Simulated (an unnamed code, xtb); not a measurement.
## C5H8GeS: 6 structures ranked

6 gas-phase structures of C5H8GeS, from a drawn sample of its isomers (lower ones may exist). Each was relaxed with GFN2-xTB; where two conformers were screened, the lower at r2SCAN-D4/def2-SVP is listed:

A. `C=[C]1CC(=S)[CH2][GeH2]1`, a singlet
B. `[CH3][GeH2][c]1cccs1`, a singlet
C. `CC#C/C=C\[S][GeH3]`, a singlet
D. `CS[C]1=CC=[CH][GeH2]1`, a singlet
E. `C[S][GeH]1[CH]=CC=[CH]1`, a singlet
F. `CC#C[C@@H]1[CH2][GeH2][S]1`, a singlet

Make a reasoned guess at their ranking by r2SCAN-D4/def2-SVP single-point energy.

Calculated order at r2SCAN-D4/def2-SVP: B (0.000), E (0.544), D (1.142), A (1.219), F (1.618), C (1.837) eV.

Energies above the lowest of each column, in eV; the last columns are at PBE0-D3(BJ)/def2-SVP geometries and were run for some of them only (a dash: not run or not comparable):

```csv
structure,GFN2-xTB,HF/STO-3G,r2SCAN-D4/def2-SVP,PBE0-D3(BJ)/def2-SVP,CCSD(T)/def2-SVP + ΔMP2/def2-TZVPP
B,0.000,0.000,0.000,0.000,0.000
E,0.558,0.783,0.544,0.496,0.437
D,1.115,1.236,1.142,1.132,1.140
A,0.918,1.653,1.219,–,–
F,0.616,1.458,1.618,–,–
C,0.804,2.547,1.837,–,–
```

Every level run on B puts it lowest or level with the lowest. Flexible structures stand in one conformer each, not always the lowest. Frequencies (GFN2-xTB) were run for B, D, E alone. ΔMP2 is the change of the MP2 energy from the smaller to the larger basis.

Over these structures GFN2-xTB departs from r2SCAN-D4/def2-SVP by 0.417 eV on average once a common shift is removed. The r2SCAN-D4/def2-SVP energy: about 2.5 s on a shared host (unnamed code).

Hardware used for the timed runs behind this: 4 threads of Arm Neoverse V1. The machines were shared, and the unnamed code was a development build.
